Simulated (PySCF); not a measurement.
PySCF input (HF/def2-TZVPD):

```python
from pyscf import gto, scf, dft

mol = gto.M(
    atom='''
    C    -0.00057125   -0.00152538    0.99189986
    C     0.00057125    0.00152538   -0.99189986
    H     1.07530683    0.00252215    1.13366731
    H    -0.54232627    0.92793247    1.13415883
    H    -0.53493815   -0.93568192    1.13129715
    H     0.53493815    0.93568192   -1.13129715
    H    -1.07530683   -0.00252215   -1.13366731
    H     0.54232627   -0.92793247   -1.13415883
    ''',
    basis='def2-tzvpd',
    charge=1,
    spin=1,
    verbose=4,
)

mf = scf.UHF(mol).density_fit(auxbasis='def2-universal-jkfit')
mf.conv_tol = 1e-9
mf.max_cycle = 100
mf.max_memory = 1500
mf.kernel()
if not mf.converged:
    mf = mf.newton()
    mf.kernel(mf.make_rdm1())
for _ in range(2):
    mo, _, stable, _ = mf.stability(return_status=True)
    if stable:
        break
    mf.kernel(mf.make_rdm1(mo, mf.mo_occ))
mf.analyze()
```

Output:

```
PySCF version 2.14.0

[INPUT] verbose = 4
[INPUT] num. atoms = 8
[INPUT] num. electrons = 17
[INPUT] charge = 1
[INPUT] spin (= nelec alpha-beta = 2S) = 1
[INPUT] symmetry False subgroup None
[INPUT] Mole.unit = angstrom
[INPUT] Symbol           X                Y                Z      unit          X                Y                Z       unit  Magmom
[INPUT]  1 C     -0.000571250000  -0.001525380000   0.991899860000 AA   -0.001079506049  -0.002882550436   1.874419078394 Bohr   0.0
[INPUT]  2 C      0.000571250000   0.001525380000  -0.991899860000 AA    0.001079506049   0.002882550436  -1.874419078394 Bohr   0.0
[INPUT]  3 H      1.075306830000   0.002522150000   1.133667310000 AA    2.032035408574   0.004766172745   2.142320732272 Bohr   0.0
[INPUT]  4 H     -0.542326270000   0.927932470000   1.134158830000 AA   -1.024848120457   1.753538230391   2.143249570457 Bohr   0.0
[INPUT]  5 H     -0.534938150000  -0.935681920000   1.131297150000 AA   -1.010886597082  -1.768182568507   2.137841779001 Bohr   0.0
[INPUT]  6 H      0.534938150000   0.935681920000  -1.131297150000 AA    1.010886597082   1.768182568507  -2.137841779001 Bohr   0.0
[INPUT]  7 H     -1.075306830000  -0.002522150000  -1.133667310000 AA   -2.032035408574  -0.004766172745  -2.142320732272 Bohr   0.0
[INPUT]  8 H      0.542326270000  -0.927932470000  -1.134158830000 AA    1.024848120457  -1.753538230391  -2.143249570457 Bohr   0.0

nuclear repulsion = 38.6335293165273
number of shells = 56
number of NR pGTOs = 170
number of NR cGTOs = 128
basis = def2-tzvpd
ecp = {}

******** <class 'pyscf.df.df_jk.DFUHF'> ********
method = DFUHF
initial guess = minao
damping factor = 0
level_shift factor = 0
DIIS = <class 'pyscf.scf.diis.CDIIS'>
diis_start_cycle = 1
diis_space = 8
diis_damp = 0
SCF conv_tol = 1e-09
SCF conv_tol_grad = None
SCF max_cycles = 100
direct_scf = False
number electrons alpha = 9  beta = 8
Set gradient conv threshold to 3.16228e-05
******** <class 'pyscf.df.df.DF'> ********
auxbasis = def2-universal-jkfit
init E= -78.8651842430245
  alpha nocc = 9  HOMO = -0.26693198221189  LUMO = 0.0504781646763693
  beta  nocc = 8  HOMO = -0.434081887519691  LUMO = -0.26693198221189

WARN: HOMO -0.26693198221189 >= LUMO -0.26693198221189

cycle= 1 E= -78.7982465815327  delta_E= 0.0669  |g|= 0.34  |ddm|= 1.09
  alpha nocc = 9  HOMO = -0.793896918882609  LUMO = -0.115308860332722
  beta  nocc = 8  HOMO = -0.885467614284663  LUMO = -0.37008031800157
  HOMO = -0.793896918883  LUMO = -0.370080318002  gap/eV = 11.53264
cycle= 2 E= -78.8769439822796  delta_E= -0.0787  |g|= 0.127  |ddm|= 0.492
  alpha nocc = 9  HOMO = -0.704710788367869  LUMO = -0.0972328501109665
  beta  nocc = 8  HOMO = -0.817302210377426  LUMO = -0.263729387241497
  HOMO = -0.704710788368  LUMO = -0.263729387241  gap/eV = 11.99972
cycle= 3 E= -78.8846791307122  delta_E= -0.00774  |g|= 0.0256  |ddm|= 0.129
  alpha nocc = 9  HOMO = -0.709427960539077  LUMO = -0.0949443072699427
  beta  nocc = 8  HOMO = -0.817163816262571  LUMO = -0.254986129220725
[...]
  beta  nocc = 8  HOMO = -0.818408356902002  LUMO = -0.254880192465027
  HOMO = -0.712570060501  LUMO = -0.254880192465  gap/eV = 12.45438
Extra cycle  E= -78.8853825620447  delta_E= -6.62e-12  |g|= 1.26e-06  |ddm|= 5.3e-06
converged SCF energy = -78.8853825620447  <S^2> = 0.75994746  2S+1 = 2.0099228
uhf_internal: lowest eigs of H = [0.3428778  0.34288245 0.39852884]
<class 'pyscf.df.df_jk.DFUHF'> wavefunction is stable in the internal stability analysis
**** SCF Summaries ****
Total Energy =                         -78.885382562044668
Nuclear Repulsion Energy =              38.633529316527252
One-electron Energy =                 -176.538692494919815
Two-electron Energy =                   59.019780616347894
Two-electron Coulomb Energy =           71.195035457800742
DFT Exchange-Correlation Energy =      -12.175254841452848
HOMO-LUMO gap [eV] =                    12.454375676567137
**** MO energy ****
                             alpha | beta                alpha | beta
MO #1   energy= -11.5516363029639  | -11.5419421898314  occ= 1 | 1
MO #2   energy= -11.5514402542873  | -11.5419329058386  occ= 1 | 1
MO #3   energy= -1.28587610600292  | -1.21325585351939  occ= 1 | 1
MO #4   energy= -1.16235633206338  | -1.11396307143009  occ= 1 | 1
MO #5   energy= -0.889123411394043 | -0.878068468935871 occ= 1 | 1
MO #6   energy= -0.88912340855273  | -0.878068466055484 occ= 1 | 1
MO #7   energy= -0.826479212984864 | -0.81840836057907  occ= 1 | 1
MO #8   energy= -0.82647920942115  | -0.818408356902002 occ= 1 | 1
MO #9   energy= -0.712570060500905 | -0.254880192465027 occ= 1 | 0
MO #10  energy= -0.117698836069105 | -0.0950984971788742 occ= 0 | 0
MO #11  energy= -0.100960530882239 | -0.0718743807174249 occ= 0 | 0
MO #12  energy= -0.0328201339764013 | -0.0260334839959152 occ= 0 | 0
MO #13  energy= -0.0274592731118596 | -0.0260334834570767 occ= 0 | 0
MO #14  energy= -0.0274592725888387 | -0.0144401457996603 occ= 0 | 0
MO #15  energy= -0.0150465319453039 | -0.0144401450248499 occ= 0 | 0
MO #16  energy= -0.0150465311433256 | 0.0190379845364381 occ= 0 | 0
MO #17  energy= 0.00242869365655769 | 0.0274197616251862 occ= 0 | 0
MO #18  energy= 0.0386815421522418 | 0.039911188515584  occ= 0 | 0
MO #19  energy= 0.0386815426139381 | 0.0399111889637919 occ= 0 | 0
MO #20  energy= 0.0651606232843568 | 0.0684800329696624 occ= 0 | 0
MO #21  energy= 0.0651606233950308 | 0.0684800330887239 occ= 0 | 0
MO #22  energy= 0.073606547822942  | 0.0888481926023334 occ= 0 | 0
MO #23  energy= 0.108362781771639  | 0.114384220875963  occ= 0 | 0
MO #24  energy= 0.108362782273327  | 0.11438422144731   occ= 0 | 0
MO #25  energy= 0.129992816638654  | 0.138985441575485  occ= 0 | 0
MO #26  energy= 0.155106148099178  | 0.161978410264968  occ= 0 | 0
MO #27  energy= 0.164833209393554  | 0.164597778616413  occ= 0 | 0
MO #28  energy= 0.18829948288671   | 0.190242680486724  occ= 0 | 0
MO #29  energy= 0.188299484868406  | 0.190242682400969  occ= 0 | 0
MO #30  energy= 0.195863038901986  | 0.199994788425459  occ= 0 | 0
MO #31  energy= 0.197498993128026  | 0.21198443555376   occ= 0 | 0
MO #32  energy= 0.218255239080851  | 0.224513609243538  occ= 0 | 0
MO #33  energy= 0.218255240736556  | 0.224513610853148  occ= 0 | 0
MO #34  energy= 0.237297788003547  | 0.238348242406022  occ= 0 | 0
MO #35  energy= 0.237297788208705  | 0.23834824261906   occ= 0 | 0
MO #36  energy= 0.249884690139305  | 0.251704510524884  occ= 0 | 0
MO #37  energy= 0.24988469043316   | 0.251704510820441  occ= 0 | 0
MO #38  energy= 0.257828288996335  | 0.257792161090455  occ= 0 | 0
MO #39  energy= 0.258690467568639  | 0.265153113605231  occ= 0 | 0
MO #40  energy= 0.308388305357877  | 0.309161539570024  occ= 0 | 0
MO #41  energy= 0.308388305821944  | 0.309161540041654  occ= 0 | 0
MO #42  energy= 0.309279863645305  | 0.315501809292255  occ= 0 | 0
MO #43  energy= 0.311895579887222  | 0.31550181078555   occ= 0 | 0
MO #44  energy= 0.311895581432217  | 0.320730789984187  occ= 0 | 0
MO #45  energy= 0.358625466112317  | 0.363041160638903  occ= 0 | 0
MO #46  energy= 0.358625466383298  | 0.363041160925139  occ= 0 | 0
MO #47  energy= 0.360643225456747  | 0.382872985225621  occ= 0 | 0
MO #48  energy= 0.437536998170131  | 0.461825824100184  occ= 0 | 0
MO #49  energy= 0.473541991655378  | 0.480097299064745  occ= 0 | 0
MO #50  energy= 0.47354199292577   | 0.480097300336024  occ= 0 | 0
MO #51  energy= 0.549789458418984  | 0.553546924105649  occ= 0 | 0
MO #52  energy= 0.54978946415343   | 0.553546929865185  occ= 0 | 0
MO #53  energy= 0.573088119548373  | 0.590671550098534  occ= 0 | 0
MO #54  energy= 0.585321444807178  | 0.595028986571729  occ= 0 | 0
MO #55  energy= 0.606713271009653  | 0.618386941501669  occ= 0 | 0
MO #56  energy= 0.667607096715773  | 0.671416208328316  occ= 0 | 0
MO #57  energy= 0.66760709941701   | 0.671416211078617  occ= 0 | 0
MO #58  energy= 0.674770839331468  | 0.677652226872648  occ= 0 | 0
MO #59  energy= 0.674770842377945  | 0.677652229933353  occ= 0 | 0
MO #60  energy= 0.713117468974255  | 0.719762112416721  occ= 0 | 0
MO #61  energy= 0.715639646620313  | 0.745701103489908  occ= 0 | 0
MO #62  energy= 0.715639648495383  | 0.745701105176113  occ= 0 | 0
MO #63  energy= 0.947273262158972  | 0.967792795719935  occ= 0 | 0
MO #64  energy= 0.947273263075322  | 0.967792796554784  occ= 0 | 0
MO #65  energy= 0.968056903668255  | 1.00541647411867   occ= 0 | 0
MO #66  energy= 1.00641429794421   | 1.013491797416     occ= 0 | 0
MO #67  energy= 1.0064143038282    | 1.01349180350757   occ= 0 | 0
MO #68  energy= 1.04827935556498   | 1.05286833656414   occ= 0 | 0
MO #69  energy= 1.04827935695279   | 1.05286833798855   occ= 0 | 0
MO #70  energy= 1.17096884715131   | 1.19767938859254   occ= 0 | 0
MO #71  energy= 1.5830958579583    | 1.58230153104017   occ= 0 | 0
MO #72  energy= 1.58490277916427   | 1.58399961978811   occ= 0 | 0
MO #73  energy= 1.64259453540094   | 1.65833778547264   occ= 0 | 0
MO #74  energy= 1.64284910301829   | 1.66462840486209   occ= 0 | 0
MO #75  energy= 1.70020057561746   | 1.71814734469986   occ= 0 | 0
MO #76  energy= 1.70020057855387   | 1.71814734776769   occ= 0 | 0
MO #77  energy= 1.72621151250005   | 1.77380513971326   occ= 0 | 0
MO #78  energy= 1.79148542197758   | 1.80147718188267   occ= 0 | 0
MO #79  energy= 1.81299874421456   | 1.81847264649536   occ= 0 | 0
MO #80  energy= 1.81299874920083   | 1.81847265146261   occ= 0 | 0
MO #81  energy= 1.96431513541066   | 1.9683931683032    occ= 0 | 0
MO #82  energy= 1.96431513681499   | 1.96839316970981   occ= 0 | 0
MO #83  energy= 2.05813797917758   | 2.06386727587627   occ= 0 | 0
MO #84  energy= 2.12108065540483   | 2.12792862119036   occ= 0 | 0
MO #85  energy= 2.1210806640432    | 2.12792862975926   occ= 0 | 0
MO #86  energy= 2.28030996439624   | 2.28478123505043   occ= 0 | 0
MO #87  energy= 2.28030997059686   | 2.28478124159496   occ= 0 | 0
MO #88  energy= 2.29798030931896   | 2.30136823807211   occ= 0 | 0
MO #89  energy= 2.30788267482519   | 2.31087243758693   occ= 0 | 0
MO #90  energy= 2.30788268200518   | 2.31087244475103   occ= 0 | 0
MO #91  energy= 2.34933145683657   | 2.35089239442685   occ= 0 | 0
MO #92  energy= 2.51271334966425   | 2.5244817771197    occ= 0 | 0
MO #93  energy= 2.51271335679929   | 2.52448178416526   occ= 0 | 0
MO #94  energy= 2.62964048960135   | 2.64073250898198   occ= 0 | 0
MO #95  energy= 2.62964049607996   | 2.64073251558703   occ= 0 | 0
MO #96  energy= 2.68794883468627   | 2.70894648531182   occ= 0 | 0
MO #97  energy= 2.7079984256814    | 2.71060940919098   occ= 0 | 0
MO #98  energy= 2.70799843346489   | 2.71060941688546   occ= 0 | 0
MO #99  energy= 2.72217238947238   | 2.74741086835673   occ= 0 | 0
MO #100 energy= 2.79377242374155   | 2.79731593528567   occ= 0 | 0
MO #101 energy= 2.7937724267172    | 2.79731593829297   occ= 0 | 0
MO #102 energy= 2.85025455512034   | 2.86277973158976   occ= 0 | 0
MO #103 energy= 3.08628363102288   | 3.10691512469743   occ= 0 | 0
MO #104 energy= 3.15686308377255   | 3.1747621475635    occ= 0 | 0
[...]
```
